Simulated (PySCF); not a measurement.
**Correlation energy of Po (polonium, neutral)**

[Xe] 4f14 5d10 6s1 6p4 6d1, one real determinant (an excited configuration). Computed with PySCF 2.14 in aug-cc-pwCVDZ-PP with ECP60MDF (6s5p4d1f, 48 functions), with scalar relativity through the core potential. Frozen: 5s2 5p6 5d10; 6 electrons correlated.

```
  level  correlation energy (mhartree)
   CCSD                        -101.34
    (T)                         -15.82
CCSD(T)                        -117.16
```

Diagnostics: T1 = 0.023, D1 = 0.0683, largest double amplitude 0.499.

Q: Is a single reference adequate?

A: Not fully. The real determinant used has ⟨L²⟩ near 8 against 12 for a pure F term, so it mixes terms. Spin-orbit coupling is strong in this species (close to jj coupling), so the high-spin LS determinant is a model state, not a physical level. The outer electron is Rydberg-like, and this basis confines it to a smaller radius and binds it less than a complete one would. A double-excitation amplitude exceeds 0.15, a sign of near-degeneracy.

The reference is one real determinant that mixes LS terms of this configuration.

Spin-orbit coupling is strong in this species, so the high-spin LS determinant is a model state.
